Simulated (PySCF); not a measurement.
An unknown is described by computed data only.

Formula: C6H12OSi2.

| Item | Value |
| --- | --- |
| NMR, other nuclei | isotropic shieldings of nuclei other than C and H, by class: 304 (1 O), 365 (1 Si), 406 (1 Si) ppm [GIAO PBE0/pcSseg-1] |
| 13C NMR | chemical shifts (computed TMS as zero) by class: 112.5 (1 C), 86.8 (1 C), 5.9 (1 C), 3.6 (2 C), -2.4 (1 C) ppm [GIAO PBE0/pcSseg-1] |
| Dipole | 2.50 D [PBE0/pcSseg-1] |
| 1H NMR | chemical shifts (computed TMS as zero) by class: 5.22 (2 H), 4.97 (2 H), 2.10 (3 H), 0.67 (2 H), 0.34 (1 H), 0.14 (2 H) ppm [GIAO PBE0/pcSseg-1] |
| Rotational structure | rotational constants A, B, C: 1.303, 0.687, 0.488 GHz [GFN2-xTB] |

Gas-phase values; electronic properties from PySCF, density fitting. Levels stand in brackets. Geometry: GFN2-xTB, one conformer, isolated molecule. NMR classes are plain means over equivalent atoms (diastereotopic ones count apart unless rotation or inversion swaps them), as if these changed places fast.

Q: What is the compound? Reason from the data.

A: Numbering: `[CH3:1][C:2]#[C:3][SiH2:4][O:5][SiH2:6][CH:7]1[CH2:8][CH2:9]1`. Its formula, C6H12OSi2, gives 3 degrees of unsaturation: 1 ring and 2 π bonds in the structure found. 6 carbons fall into 5 classes; from least to most shielded: alkyne carbon [C2] (112.5 ppm), alkyne carbon [C3] (86.8 ppm), propargylic carbon [C1] (5.9 ppm), three-membered-ring carbon [C8/C9] (3.6 ppm, 2 C, up to 6.1 ppm apart in this geometry), ring sp3 carbon bound to silicon [C7] (-2.4 ppm). Hydrogen classes from least to most shielded: 2 H on an oxygen-bound silicon, Si4 (5.22 ppm), 2 H on an oxygen-bound silicon, Si6 (4.97 ppm, a mean of values up to 0.6 ppm apart in this geometry), 3 H on a propargylic carbon, C1 (2.10 ppm), 2 H on 2 three-membered-ring carbons, C8/C9 (0.67 ppm), 1 H on an sp3 carbon bound to silicon, C7 (0.34 ppm), 2 H on 2 three-membered-ring carbons, C8/C9 (0.14 ppm). The other shieldings belong to: 304 ppm, siloxane oxygen [O5]; 365 ppm, oxygen-bound silicon [Si6]; 406 ppm, oxygen-bound silicon [Si4]. The optimised geometry has point group C1 and is an asymmetric top. Structure: `CC#C[SiH2]O[SiH2]C1CC1`. Computed isomers that give other values at the same levels: `CC1=C2[SiH2]O[SiH2][C@H]2CC1` (13C chemical shifts (computed TMS as zero) by class: 161.9 (1 C), 143.8 (1 C), 48.0 (1 C), 44.5 (1 C), 32.0 (1 C), 22.0 (1 C) ppm); `CC#C/C=C\C[SiH2]O[SiH3]` (13C chemical shifts (computed TMS as zero) by class: 142.0 (1 C), 116.4 (1 C), 103.4 (1 C), 83.1 (1 C), 25.4 (1 C), 6.1 (1 C) ppm); `C#C[Si@]1(C)C[C@H](O[SiH3])C1` (13C chemical shifts (computed TMS as zero) by class: 104.1 (1 C), 91.3 (1 C), 68.6 (1 C), 31.0 (2 C), -0.2 (1 C) ppm). The assignments are read from this structure; whether some other isomer fits the data as well wasn't checked.

The values belong to the conformer `[CH3:1][C:2]#[C:3][SiH2:4][O:5][SiH2:6][CH:7]1[CH2:8][CH2:9]1`: C3–Si4–O5–Si6 11°, Si4–O5–Si6–C7 24°, O5–Si6–C7–C8 115°.

Run times: 4 timed runs behind this (PBE0/pcSseg-1 NMR shielding; inputs of 21 atoms) took 84 s to 3.4 min of wall time each, on one thread of Intel Xeon at 2.5 GHz (where recorded). Some hosts were shared, so the times are rough.
